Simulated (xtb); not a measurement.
xtb input:

```bash
xtb mol.xyz --gfn 2 --sp --chrg 0 --uhf 1
```
mol.xyz:
```
16

C     -1.64281214     0.27827194     0.02193341
C     -1.25803757    -1.14795589    -0.20674132
C      0.26495727    -1.07834323    -0.42092713
C      0.70659956     0.14050599     0.39810870
C     -0.44134390     1.14476656     0.19080129
N      1.99447967     0.66878352    -0.04479312
H     -2.66210076     0.63590376     0.05160505
H     -1.50072546    -1.77233893     0.66638670
H     -1.78113393    -1.60636623    -1.05209945
H      0.49143630    -0.88127229    -1.47177482
H      0.78356478    -1.99372552    -0.13041011
H      0.71096698    -0.14820615     1.46099237
H     -0.53172524     1.86313293     1.01261986
H     -0.22849314     1.73408207    -0.71476832
H      2.25337628     1.48283679     0.50165166
H      2.72729696    -0.01900308     0.09029911
```

Question: Predict the final energy.

Answer: -18.64454 Eh (GFN2-xTB).
